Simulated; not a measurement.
Consider the cleavage of the B–B bond: `CBBF` + `OC(F)(F)F` → `FBOC(F)(F)F` + `BC`.

Program: an electronic-structure code. Geometries: PBE0-D4/def2-TZVP. ΔE: electronic, gas phase. CCSD(T)/CBS adds triple-zeta CCSD(T) − MP2 to the extrapolated MP2 energy (def2 sets, frozen cores). This one scheme is used for every species. Functionals use def2-TZVPP. One conformer a species, not always the lowest.

```json
{"level": "LDA (SPW92)", "ΔE (kJ/mol)": "-148.2", "difference from CCSD(T)/CBS": "6.0"}
{"level": "revPBE-D4", "ΔE (kJ/mol)": "-139.3", "difference from CCSD(T)/CBS": "14.9"}
{"level": "r2SCAN-D4", "ΔE (kJ/mol)": "-153.7", "difference from CCSD(T)/CBS": "0.5"}
{"level": "B97M-V", "ΔE (kJ/mol)": "-153.0", "difference from CCSD(T)/CBS": "1.2"}
{"level": "r2SCANh-D4", "ΔE (kJ/mol)": "-154.6", "difference from CCSD(T)/CBS": "-0.4"}
{"level": "CAM-B3LYP-D4", "ΔE (kJ/mol)": "-157.7", "difference from CCSD(T)/CBS": "-3.5"}
{"level": "B2PLYP", "ΔE (kJ/mol)": "-156.7", "difference from CCSD(T)/CBS": "-2.5"}
{"level": "PBE-QIDH", "ΔE (kJ/mol)": "-154.0", "difference from CCSD(T)/CBS": "0.2"}
{"level": "revPBE", "ΔE (kJ/mol)": "-135.3", "difference from CCSD(T)/CBS": "18.9"}
{"level": "BHLYP", "ΔE (kJ/mol)": "-159.8", "difference from CCSD(T)/CBS": "-5.6"}
{"level": "RPA@PBE/def2-TZVPP", "ΔE (kJ/mol)": "-155.2", "difference from CCSD(T)/CBS": "-1.0"}
{"level": "CCSD/def2-SVP", "ΔE (kJ/mol)": "-166.0", "difference from CCSD(T)/CBS": "-11.8"}
{"level": "HF/def2-QZVPP", "ΔE (kJ/mol)": "-168.7", "difference from CCSD(T)/CBS": "-14.5"}
{"level": "MP2/def2-QZVPP", "ΔE (kJ/mol)": "-160.0", "difference from CCSD(T)/CBS": "-5.8"}
{"level": "SCS-MP2/def2-QZVPP", "ΔE (kJ/mol)": "-159.8", "difference from CCSD(T)/CBS": "-5.6"}
{"level": "HF/CBS(def2)", "ΔE (kJ/mol)": "-168.9", "difference from CCSD(T)/CBS": "-14.7"}
{"level": "CCSD(T)/CBS", "ΔE (kJ/mol)": "-154.2", "difference from CCSD(T)/CBS": "0"}
```

Largest T1 diagnostic among the species: 0.013.

In def2-TZVPP, CCSD(T) changes the Hartree–Fock value by +11.2 kJ/mol (the triples alone add +0.4 kJ/mol) and MP2 changes it by +6.7 kJ/mol. From BLYP to BHLYP (50 % exact exchange), in def2-TZVPP and without D4, ΔE moves by −12.5 kJ/mol.

CCSD(T)/CBS has its own doubt, a few kJ/mol and more with outer-core shells, so smaller differences from it don't rank the levels.

Wall-clock times of runs on species here (6 to 9 atoms): revPBE-D4/def2-TZVPP single point (4 runs), 1.2 to 1.4 s each; CAM-B3LYP-D4/def2-TZVPP single point (4 runs), 1.6 to 2.2 s each; B3LYP-D4/def2-TZVPP single point (4 runs), 2.4 to 2.5 s each; B97M-V/def2-TZVPP single point (4 runs), 3.1 to 7 s each; MP2/def2-QZVPP single point (3 runs), 11 to 12 s each; PBE0-D4/def2-TZVP vibrational analysis (4 runs), 38 to 83 s each. They ran on 2 to 4 threads of Arm Neoverse V2 or Intel Xeon Platinum 8488C (where recorded). Some hosts were shared, so the times are rough. The program was a development build.
